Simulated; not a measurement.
Dispersion coefficients C6 (hartree bohr^6) between ground-configuration atoms and ions, from the Casimir-Polder integral (3/pi) of alpha_A(iw) alpha_B(iw). Calculated with a radial shooting solver on a logarithmic mesh with Libxc functionals: non-relativistic Kohn-Sham, LB94 model potential, spin-polarised, spherical densities, point nucleus; open shells are filled with parallel spins first (spin-orbit coupling, left out, can overturn this in heavy ions). Response by self-consistent Sternheimer equations with the Hartree and adiabatic LDA kernel. For heavy and open-shell atoms this level of theory can miss by tens of per cent.

C6      Ag+    Mo+     Sc    Si+     K+    O2+      H     Ru    Ca+   Ga2+
Ag+   52.40
Mo+   76.21  116.9
Sc    177.4  309.1   1104
Si+   63.18  102.0  296.0  93.47
K+    35.97  52.24  119.2  43.24  24.81
O2+   10.95  15.77  35.85  12.94  7.514  2.292
H     18.55  29.87  85.66  27.28  12.73  3.802  7.973
Ru    129.8  212.0  657.3  194.2  88.16  26.56  56.52  417.1
Ca+   107.1  184.4  650.7  174.7  72.00  21.71  50.59  389.1  384.2
Ga2+  34.61  53.22  142.6  46.64  23.60  7.159  13.62  97.14  84.95  24.38

Static polarisabilities (bohr^3): Ag+ ([Kr] 4d10) 8.890, Mo+ ([Kr] 4d5) 18.16, Sc ([Ar] 3d1 4s2) 98.65, Si+ ([Ne] 3s2 3p1) 18.23, K+ ([Ar]) 5.745, O2+ ([He] 2s2 2p2) 1.750, H (1s1) 5.200, Ru ([Kr] 4d7 5s1) 49.19, Ca+ ([Ar] 4s1) 59.53, Ga2+ ([Ar] 3d10 4s1) 8.370. The combination rule 2 Ca Cb / ((alpha_b/alpha_a) Ca + (alpha_a/alpha_b) Cb) gives 35.99 for K+-Ag+, against 35.97 from the integral.

Time and hardware: 10 timed runs behind this took 0.08 to 4.2 s of wall time each (median 0.63 s), on one thread (processor not recorded).
